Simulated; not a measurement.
Results of a calculation; reference values are marked as such.
Mc, 115 electrons, occupied as [Rn] 5f14 6d10 7s2 7p2.5 7d0.5 (fractional occupations, a model configuration).

Code: a radial shooting solver on a logarithmic mesh with Libxc functionals. Model: Dirac Kohn-Sham, Wu-Cohen GGA, spin-unpolarised, spherical densities, point nucleus; open shells fill j = l - 1/2 first.

Energy parts (hartree):
part                        energy
total                  -51219.9132
kinetic                 78321.8185
electron-nucleus      -146791.7343
Hartree                 17994.8217
exchange-correlation     -744.8192

Orbitals (lengths in bohr, moments of r in powers of bohr; r(max) is where P^2 peaks):
| orbital | occ. | eigenvalue (hartree) | <r^4> | <r> | r(max) |
|---|---|---|---|---|---|
| 1s1/2 | 2 | -7650.619 | 5.049e-08 | 0.009183 | 0.004771 |
| 2s1/2 | 2 | -1577.044 | 5.934e-06 | 0.03776 | 0.03246 |
| 2p1/2 | 2 | -1527.132 | 3.090e-06 | 0.02917 | 0.02079 |
| 2p3/2 | 4 | -1058.212 | 0.00001039 | 0.04325 | 0.03350 |
| 3s1/2 | 2 | -424.8999 | 0.0002175 | 0.1009 | 0.09429 |
| 3p1/2 | 2 | -403.2008 | 0.0001764 | 0.09337 | 0.08580 |
| 3p3/2 | 4 | -289.1303 | 0.0004220 | 0.1185 | 0.1103 |
| 3d3/2 | 4 | -259.8168 | 0.0002521 | 0.1008 | 0.08317 |
| 3d5/2 | 6 | -241.2446 | 0.0003116 | 0.1075 | 0.08900 |
| 4s1/2 | 2 | -123.1381 | 0.004089 | 0.2169 | 0.2095 |
| 4p1/2 | 2 | -112.9745 | 0.003959 | 0.2129 | 0.2043 |
| 4p3/2 | 4 | -80.17626 | 0.008334 | 0.2584 | 0.2490 |
| 4d3/2 | 4 | -65.83189 | 0.007808 | 0.2495 | 0.2349 |
| 4d5/2 | 6 | -60.76051 | 0.009270 | 0.2612 | 0.2460 |
| 4f5/2 | 6 | -41.97442 | 0.007415 | 0.2402 | 0.2002 |
| 4f7/2 | 8 | -40.46930 | 0.008028 | 0.2456 | 0.2049 |
| 5s1/2 | 2 | -32.97167 | 0.05811 | 0.4275 | 0.4162 |
| 5p1/2 | 2 | -28.48053 | 0.06355 | 0.4346 | 0.4204 |
| 5p3/2 | 4 | -18.90028 | 0.1318 | 0.5225 | 0.5032 |
| 5d3/2 | 4 | -12.78970 | 0.1697 | 0.5491 | 0.5177 |
| 5d5/2 | 6 | -11.47668 | 0.2028 | 0.5743 | 0.5402 |
| 5f5/2 | 6 | -4.20557 | 0.3898 | 0.6506 | 0.5730 |
| 5f7/2 | 8 | -3.91434 | 0.4291 | 0.6659 | 0.5849 |
| 6s1/2 | 2 | -6.52219 | 0.9400 | 0.8592 | 0.8152 |
| 6p1/2 | 2 | -4.86869 | 1.232 | 0.9132 | 0.8539 |
| 6p3/2 | 4 | -2.73350 | 3.023 | 1.138 | 1.045 |
| 6d3/2 | 4 | -0.90640 | 8.719 | 1.426 | 1.219 |
| 6d5/2 | 6 | -0.72711 | 11.91 | 1.531 | 1.292 |
| 7s1/2 | 2 | -0.71075 | 33.95 | 2.058 | 1.810 |
| 7p1/2 | 2 | -0.34941 | 81.53 | 2.496 | 2.096 |
| 7p3/2 | 0.5 | -0.15394 | 364.8 | 3.545 | 2.858 |
| 7d3/2 | 0.5 | -0.01599 | 85390 | 14.54 | 14.71 |

The highest occupied level is 7d3/2 at -0.435 eV. The density falls to 0.001 e/bohr^3 at r = 4.39 bohr. Summed over all electrons, <r^2> = 200.1 bohr^2, which gives a Langevin (diamagnetic) susceptibility term of -158 x 10^-6 cm^3/mol.

Empty levels of this run are not shown, since the potential may be unsettled where no density lies.

Run time: the calculation behind this took 0.72 s of wall time on one thread (processor not recorded).
